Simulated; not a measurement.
Geometry optimisation, RHF/def2-SVP.

Input file:

```yaml
crystal:
  periodic: [false, false, false]
  atoms:
    - { symbol: Ti, position_ang: [-0.295037, -0.076964, -0.602921] }
    - { symbol: F, position_ang: [-0.492569, 0.939389, 2.242444] }
    - { symbol: Cl, position_ang: [1.513766, -0.914762, 0.279852] }
    - { symbol: Cl, position_ang: [-0.161272, 2.070345, -0.951611] }
    - { symbol: Cl, position_ang: [-0.535947, -1.01018, -2.564229] }
    - { symbol: O, position_ang: [-1.828909, -0.545476, 0.302795] }
    - { symbol: Si, position_ang: [-3.367443, -1.194371, 0.245835] }
    - { symbol: H, position_ang: [-3.27914, -2.652121, 0.033925] }
    - { symbol: H, position_ang: [-4.02198, -0.906861, 1.539217] }
    - { symbol: H, position_ang: [-4.121026, -0.562909, -0.855207] }
    - { symbol: H, position_ang: [-1.238243, 0.42111, 2.197801] }
basis:
  gaussian: { orbitals: def2-SVP }
hamiltonian:
  xc: hf
relax:
  f_tol: 0.03
  max_steps: 50
```

Run as:

```bash
$ dft run input.yaml --threads 4 --pin off --max-ram 5120MiB --backend cpu --events-out ev --progress --plain --runs-dir out
```

Where does it end, and by what steps?

It did not converge within its limit. The force dipped under the threshold on the way, but the program's further checks kept it going. After 49 steps the energy has fallen by 0.322 eV; H10 moved furthest, 1.40 Å.

```csv
step,energy less start (eV),largest force component (eV/Å),accepted
0,0.0000,1.967,yes
2,0.0889,3.096,no
4,-0.1252,0.635,yes
6,-0.1363,0.179,yes
8,-0.1418,0.165,yes
10,-0.1455,0.093,yes
12,-0.1455,0.220,no
14,-0.1483,0.027,yes
16,-0.1496,0.319,yes
18,-0.1540,0.882,no
20,-0.1656,0.278,yes
22,-0.1897,0.200,yes
24,-0.2220,0.354,yes
26,-0.2352,0.136,yes
28,-0.2466,0.850,yes
30,-0.2467,0.475,no
32,-0.2729,0.067,yes
34,-0.2751,0.127,yes
36,-0.2800,0.151,yes
38,-0.2142,2.560,no
40,-0.2853,0.135,yes
42,-0.2891,0.161,yes
44,-0.3018,0.087,yes
46,-0.3100,0.266,yes
48,-0.3225,0.537,yes
49,-0.3165,1.078,no
```

```xyz
11
Properties=species:S:1:pos:R:3
Ti -0.310 -0.272 -0.922
F -1.527 0.898 2.254
Cl 1.110 -0.423 0.788
Cl -0.472 1.816 -1.547
Cl 0.377 -1.530 -2.585
O -1.844 -0.806 -0.373
Si -3.332 -1.119 0.355
H -4.008 -2.149 -0.452
H -3.065 -1.609 1.713
H -4.092 0.138 0.357
H -0.665 0.624 2.281
```

The run took 2.3 min on 4 threads of Arm Neoverse V2 (shared host), peak memory 0.52 GiB.
